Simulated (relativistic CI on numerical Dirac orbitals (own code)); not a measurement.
# Radial parameters of Po³¹⁺

Calculated at this level of theory: Dirac-Coulomb-Breit CI, orbitals from a KLI potential per configuration, QED by a radiative potential, unscaled Slater integrals (own radial code, finite nucleus).

Slater integrals F^k, G^k are unscaled and averaged over j, outside the closed core [Ar] 3d10 4p6 4d10; ζ comes from projecting the Hamiltonian with its Breit term on Σ l·s of the shell.

- 4s2 4f7: F^2(4f,4f) = 281940, F^4(4f,4f) = 183550, F^6(4f,4f) = 134150, ζ(4f) = 16819 cm⁻¹; <r>(4f) = 0.3708, <r^2>(4f) = 0.1579 (bohr units).
- 4s2 4f6 5s: F^2(4f,4f) = 284530, F^4(4f,4f) = 185340, F^6(4f,4f) = 135490, ζ(4f) = 17170, G^3(4f,5s) = 39034 cm⁻¹; <r>(4f) = 0.368, <r^2>(4f) = 0.1554, <r>(5s) = 0.6655, <r^2>(5s) = 0.4936 (bohr units).
- 4s2 4f5 5s2: F^2(4f,4f) = 287300, F^4(4f,4f) = 187260, F^6(4f,4f) = 136940, ζ(4f) = 17525 cm⁻¹; <r>(4f) = 0.365, <r^2>(4f) = 0.1528 (bohr units).

Averages of the first 5 configurations, taken without configuration mixing, which lowers the lowest level and can move excited configurations by several eV; other configurations of the list can lie among them:

```csv
Configuration,Parity,States,Average energy above the lowest level (eV)
4s2 4f7,odd,3432,37.6
4s2 4f6 5s,even,6006,215.4
4s2 4f5 5s2,odd,2002,405.4
4s 4f8,even,6006,858.9
4f9,odd,2002,1683.2
```

Timing: the calculation behind this took 0.91 s of wall time on one thread (processor not recorded).
